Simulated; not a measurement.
Problem. The mean radii <r> (bohr) of the occupied orbitals of an atom or ion are listed with their occupations. All-electron calculation, scalar-relativistic Kohn-Sham, r2SCAN, spin-polarised, spherical densities, finite nucleus; meta-GGA in the generalised Kohn-Sham scheme; Fermi nuclear charge, rms radius of each element as measured or else 0.836 A^(1/3) + 0.57 fm. Program: a radial shooting solver on a logarithmic mesh with Libxc functionals.

orbital  occ.      <r>
1s          2  0.01554
2s          2  0.06538
2p          6  0.05968
3s          2   0.1686
3p          6   0.1710
3d         10   0.1552
4s          2   0.3700
4p          6   0.3950
4d         10   0.4141
4f         14   0.4290
5s          2   0.8118
5p          6   0.9210
5d         10    1.155
6s          2    1.877

Name the element and its charge. Open shells, if any, are filled with parallel spins first.

Solution. Z = 84, polonium, charge +4: Po4+ in [Hg]. The 1s radius gives Z: for a bare nucleus <r> = (2 gamma + 1)/(2Z) with gamma = sqrt(1 - (Z/c)^2), 0.01536 bohr for Z = 84, and screening makes it slightly larger (0.01554 here). The occupations add up to 80, and the charge is Z minus that.

Run time: the calculation behind this needed 0.22 s (wall time) on one thread (processor not recorded).
